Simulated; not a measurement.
Polarisability of neutral francium, [Rn] 7s1, at imaginary frequency. All-electron calculation, non-relativistic Kohn-Sham, LDA (Slater exchange, Perdew-Wang correlation), spin-polarised, spherical densities, point nucleus; open shells are filled with parallel spins first (spin-orbit coupling, left out, can overturn this in heavy ions); relativity is left out, which matters for an element this heavy. Program: a radial shooting solver on a logarithmic mesh with Libxc functionals. Response by self-consistent Sternheimer equations with the Hartree and adiabatic LDA kernel.

| w (hartree) | alpha1(iw) (bohr^3) | alpha2(iw) (bohr^5) |
|---|---|---|
| 0.00266 | 477.6 | 20800 |
| 0.0143 | 441.5 | 18860 |
| 0.0360 | 312.9 | 12910 |
| 0.0697 | 167.6 | 7163 |
| 0.118 | 85.31 | 3760 |
| 0.186 | 48.22 | 1951 |
| 0.280 | 30.71 | 1025 |
| 0.413 | 20.76 | 550.9 |
| 0.605 | 13.87 | 299.1 |
| 0.892 | 8.728 | 159.1 |
| 1.35 | 5.085 | 79.47 |
| 2.12 | 2.730 | 35.66 |
| 3.59 | 1.295 | 13.59 |
| 6.94 | 0.4745 | 3.957 |
| 17.5 | 0.1093 | 0.6660 |

Static values: alpha1 = 479.1 bohr^3 (70.99 angstrom^3; uncoupled 584.5), alpha2 = 20880 bohr^5, alpha3 = 650300 bohr^7. C6 = 9033, C8 = 1896000, triple-dipole C9 = 3096000 atomic units. One-pole (London) frequency 4 C6 / (3 alpha1^2) = 0.052 hartree, against 0.082 for minus the highest occupied eigenvalue. The dipole shielding factor is 0.999, as the force sum rule N/Z = 1.000 demands. Recommended static value: 317.8 bohr^3 (Schwerdtfeger and Nagle, 2023 table).

The run behind this took 4.1 s of wall time on one thread (processor not recorded).
